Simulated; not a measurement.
The numbers below are computed, except where a source is named.
Bk25+, 72 electrons, occupied as [Kr] 4d10 4f14 5s1.75 5p6 5d4.25 (fractional occupations, a model configuration). Level of theory: Dirac Kohn-Sham, PBE, spin-unpolarised, spherical densities, point nucleus; open shells are shared between the two j in proportion to 2j + 1 (a radial shooting solver on a logarithmic mesh with Libxc functionals).

Normalised radial functions P(r) = r R(r) (large component), r in bohr:

r,5s1/2,5p3/2,5d3/2
0.001013,0.1913,0.0042,0.0001
0.001511,0.2377,0.0087,0.0003
0.002272,0.2860,0.0180,0.0007
0.003389,0.3235,0.0361,0.0017
0.005056,0.3309,0.0700,0.0043
0.007604,0.2747,0.1318,0.0111
0.01134,0.1216,0.2289,0.0279
0.01706,-0.1420,0.3598,0.0694
0.02545,-0.4163,0.4649,0.1584
0.03796,-0.4672,0.4104,0.3215
0.05709,-0.0334,0.0314,0.5367
0.08517,0.6048,-0.5182,0.6056
0.1281,0.4351,-0.5245,0.1890
0.1911,-0.6983,0.4192,-0.6164
0.285,-0.6931,0.8644,-0.7593
0.4286,1.0589,-0.5086,0.4642
0.6395,1.5174,-1.5250,1.4453
0.954,0.5039,-0.7694,0.8819
1.435,0.0355,-0.0897,0.1418
2.14,0.0003,-0.0016,0.0041

5s1/2: eigenvalue -968.27 eV, 4 radial nodes at r = 0.0139, 0.0583, 0.151, 0.340 bohr, <r> = 0.578 bohr, 90 % of the charge inside 0.808 bohr. 5p3/2: eigenvalue -801.47 eV, 3 radial nodes at r = 0.0584, 0.164, 0.381 bohr, <r> = 0.653 bohr, 90 % of the charge inside 0.915 bohr. 5d3/2: eigenvalue -686.77 eV, 2 radial nodes at r = 0.141, 0.378 bohr, <r> = 0.685 bohr, 90 % of the charge inside 0.972 bohr.

The calculation behind this took 0.2 s (wall time) on one thread (processor not recorded).
